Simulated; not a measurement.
The gradient vanishes at this geometry of YH2 (point group D∞h).

```xyz
3

Y      0.0000     0.0000     0.0000
H      0.0000     0.0000     2.0676
H      0.0000     0.0000    -2.0676
```
Charge 0, spin multiplicity 2.

Is this stationary point a minimum or a saddle point for Hartree-Fock/def2-TZVP with def2 ECPs, unrestricted as run? Give the evidence from the Hessian.

Saddle of order 2, 469i, 469i cm⁻¹. Modes (cm⁻¹): 469i, 469i, 1304, 1480. The lowest imaginary mode moves mainly H2, H3. Stepping along it and relaxing lowers the energy by 8.78 kcal/mol: the bonds are kept, in a shape that is bent, 119° (that point against this one: H–Y 2.00 against 2.07 Å; sorted bond angles differing by up to 61°), and the point group is then C2v (minimum). At the final point <S²> = 0.75. Spin–orbit coupling is left out, which matters for heavy atoms. The multiplicity was held at 2; other spin states were not compared, and one may lie lower.
